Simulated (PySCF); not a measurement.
TDDFT excited states: C5H6O2S2

C₅H₆O₂S₂.
Atom-mapped SMILES: `[CH3:1][S:2](=[O:3])(=[O:4])[c:5]1[cH:6][cH:7][cH:8][s:9]1` (hydrogens: H10, H11, H12 on C1; H13 on C6; H14 on C7; H15 on C8)

Geometry (PBE0-D3(BJ)/def2-SVP, Å), atoms numbered from 1 in this order:
```
atom  x, y, z in Å
C1    -1.848    0.833    0.508
S2    -1.126   -0.441   -0.511
O3    -1.577   -0.210   -1.879
O4    -1.336   -1.713    0.171
C5     0.604   -0.106   -0.462
C6     1.516   -0.699    0.376
C7     2.829   -0.211    0.150
C8     2.870    0.731   -0.849
S9     1.329    1.025   -1.536
H10   -1.614    1.813    0.075
H11   -2.930    0.645    0.478
H12   -1.463    0.736    1.531
H13    1.233   -1.461    1.103
H14    3.712   -0.546    0.696
H15    3.743    1.261   -1.231
```

The calculation used TDDFT PBE0/def2-SVPD, vertical, gas phase, core orbitals frozen in the response in PySCF 2.14.0, density-fitted response routines.

Question: List the vertical singlet excitations with oscillator strengths and describe the spectrum.

Answer: 

```csv
state,E (eV),λ (nm),ν̃ (cm⁻¹),f,"main configurations (H = HOMO, L = LUMO)"
S1,5.41,229.2,43640,0.135,"H→L (79%), H-1→L (13%)"
S2,5.66,218.9,45680,0.099,"H-1→L (74%), H→L (12%)"
S3,5.86,211.6,47250,0.028,H-2→L (91%)
S4,6.19,200.2,49960,0.0024,H-3→L (97%)
S5,6.42,193.0,51800,0.0013,H→L+1 (94%)
S6,6.54,189.7,52720,0.0009,H-1→L+1 (91%)
S7,6.62,187.4,53360,0.0021,H-4→L (95%)
S8,6.93,178.9,55910,0.0006,H-5→L (94%)
S9,6.99,177.3,56400,0.0056,H→L+2 (82%)
S10,7.23,171.5,58300,0.020,"H-1→L+2 (78%), H→L+3 (11%)"
```

Triplets, Tamm–Dancoff:

```tsv
state	E (eV)	λ (nm)	main configurations (H = HOMO, L = LUMO)
T1	3.63	341.5	H→L (90%)
T2	4.24	292.4	H-1→L (93%)
T3	5.59	221.9	H-2→L (87%)
T4	5.81	213.3	H→L+3 (58%), H→L+2 (17%), H-2→L (8%)
```

The lowest singlet comes at 229 nm (522 kJ/mol) in the ultraviolet; it is of moderate strength; its leading configuration is HOMO→LUMO (79%). The lowest level is also the most intense of those listed (f = 0.135). Löwdin shares by element: HOMO carbon 81% or more (atoms not listed hold the other 19%); LUMO carbon 54% or more, sulfur 21% or more (atoms not listed hold the other 26%). Of the 10 states listed, 4 reach f = 0.01 and none stays under 0.0005. Weighted by f, the mean energy of these states is 5.72 eV. The listed states span 1.82 eV, and the widest gap between neighbours is 0.34 eV (S3 to S4). The vertical ionisation energy (ΔSCF) is 9.50 eV, 2.27 eV above S10. Singlets were solved by full linear response, triplets in the Tamm–Dancoff approximation.

One conformer stands for the species.

Run time: the TDDFT PBE0/def2-SVPD run behind this (15 atoms in its input) needed 6.6 min (wall time) on one thread (processor not recorded).
